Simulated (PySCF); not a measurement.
Isomers of C6H10N2S, mass 142.056 u with the commonest isotopes. Method: PBE0/pcSseg-1 in PySCF (dipole) on a GFN2-xTB geometry, gas phase. One conformer each, none proved a minimum here; rigid rotors.

Problem. Order these by radius of gyration √(Σ m r²/M), smallest first.
A. `[CH3:1][NH:2][c:3]1[cH:4][cH:5][s:6][c:7]1[NH:8][CH3:9]` with C1–N2–C3–C4 -52°, S6–C7–N8–C9 -9°
B. `CC(C)(C)C1=NN=CS1`
C. `CC(C)(C)c1cnsn1`

Solution. B (2.033 Å), C (2.117 Å), A (2.163 Å).

Problem. Order these by rotational constant C, smallest first.
A. `[CH3:1][NH:2][c:3]1[cH:4][cH:5][s:6][c:7]1[NH:8][CH3:9]` with C1–N2–C3–C4 -52°, S6–C7–N8–C9 -9°
B. `CC(c1nsnc1)(C)C`
C. `CC(C)(C)c1nncs1`

Solution. A (772.2 MHz), B (869.6 MHz), C (950.2 MHz).

Problem. Order these by dipole moment, smallest first.
A. `CC(C)(C)c1csnn1`
B. `CC(C)(C)C1=NSN=C1`
C. `CC(C)(C)c1snnc1`
D. `CC(C)(C)c1nncs1`
E. `[CH3:1][NH:2][c:3]1[cH:4][cH:5][s:6][c:7]1[NH:8][CH3:9]` with C1–N2–C3–C4 -52°, S6–C7–N8–C9 -9°

Solution. B (2.08 D), E (2.22 D), D (3.16 D), A (3.43 D), C (4.59 D).

```tsv
SMILES	point group	Ia (u·Å²)	Ib (u·Å²)	Ic (u·Å²)	κ	μa (D)	μb (D)	μc (D)
CNc1ccsc1NC	C1	257.36	416.81	654.49	-0.26	0.30	1.58	1.52
CC(C)(C)c1nncs1	near Cs	200.11	442.02	531.85	-0.75	1.26	2.90	0.01
CC(C)(C)c1cnns1	Cs	194.91	456.75	541.30	-0.79	4.58	0.34	0.00
CC(C)(C)c1cnsn1	Cs	173.63	518.29	581.15	-0.90	2.00	0.55	0.00
CC(C)(C)c1csnn1	Cs	171.26	531.53	592.71	-0.91	1.44	3.11	0.00
```

Run times: 5 timed runs behind this (PBE0/pcSseg-1 NMR shielding; inputs of 19 atoms) took 36 s to 1.9 min of wall time each (median 47 s), on one thread of Arm Neoverse V1 or Arm Neoverse V2 (where recorded). Some hosts were shared with other jobs.
